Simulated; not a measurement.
Reactions of C2H6OSi, SMILES `CC(=O)[SiH3]`.

Gas-phase electronic energies from the program, PBE0-D4/def2-TZVP geometries. CBS: MP2 limit from def2 TZ/QZ plus the TZ coupled-cluster correction, frozen cores. This one scheme is used for every species. Functionals use def2-TZVPP. For Mg outer-core shells are correlated without core-valence functions, which leaves a few kJ/mol of doubt a bond. Each species was taken in one conformer, which may not be the lowest.

```
                                                                         reaction  CCSD/CBS(def2) (kcal/mol)  r2SCAN-D4 (kcal/mol)  HF/CBS(def2) (kcal/mol)  MP2/CBS(def2) (kcal/mol)
                                        `CC(=O)[SiH3]` + `BB` → `BBC(C)=O` + SiH₄                       -6.2                  -9.1                     -5.5                      -6.5
      `CC(=O)[SiH3]` + `O[CH2][AlH][Cl]` → `[SiH3]O[CH2][AlH][Cl]` + acetaldehyde                      -28.8                 -28.4                    -30.9                     -29.6
                        `CC(=O)[SiH3]` + `CB1CN1` → `CB1CN1[SiH3]` + acetaldehyde                      -23.5                 -22.1                    -27.7                     -24.2
`CC(=O)[SiH3]` + `OB(O[SiH3])O[SiH3]` → `[SiH3]OB(O[SiH3])O[SiH3]` + acetaldehyde                      -30.8                 -28.6                    -36.3                     -30.8
                   `CC(=O)[SiH3]` + `[OH][MgH]` → `[MgH][O][SiH3]` + acetaldehyde                      -35.5                 -33.7                    -41.6                     -35.1
                                    `CC(=O)[SiH3]` + `COCO` → `COCOC(C)=O` + SiH₄                      -12.1                 -15.1                    -15.7                     -12.5
  `CC(=O)[SiH3]` + `O[SiH2][NH][AlH2]` → `[AlH2][NH][SiH2]O[SiH3]` + acetaldehyde                      -31.6                 -29.4                    -37.6                     -31.4
                            `CC(=O)[SiH3]` + `C#CS` → `C#CS[SiH3]` + acetaldehyde                      -19.8                 -19.5                    -21.0                     -21.6
```

**Question.** Give the CCSD(T)/CBS values in the same order. (An estimate is asked.)

**Answer.** The program gave: -6.7, -28.5, -22.9, -29.9, -34.6, -12.4, -30.6, -19.7 kcal/mol.

Largest T1 diagnostic: 0.019, for `BBC(C)=O`.

Wall times of runs on species here (4 to 16 atoms): PBE0-D4/def2-TZVPP single point (19 runs), 0.4 to 5.5 s each on 2 to 4 threads, plus one NVIDIA H100 GPU for 3 of the runs; r2SCAN-D4/def2-TZVPP single point (19 runs), 0.95 to 8 s each on 2 to 4 threads, plus one NVIDIA H100 GPU for 3 of the runs; PBE0-D4/def2-TZVP relaxation (19 runs), 2 to 94 s each on 2 to 4 threads, plus one NVIDIA H100 GPU for 3 of the runs; PBE0-D4/def2-TZVP vibrational analysis (14 runs), 4.2 s to 3.7 min each on 2 to 4 threads, plus one NVIDIA H100 GPU for one of the runs. They ran on various AMD EPYC, Arm Neoverse and Intel Xeon processors (where recorded). Some hosts and some GPUs were shared with other jobs. The program was a development build.
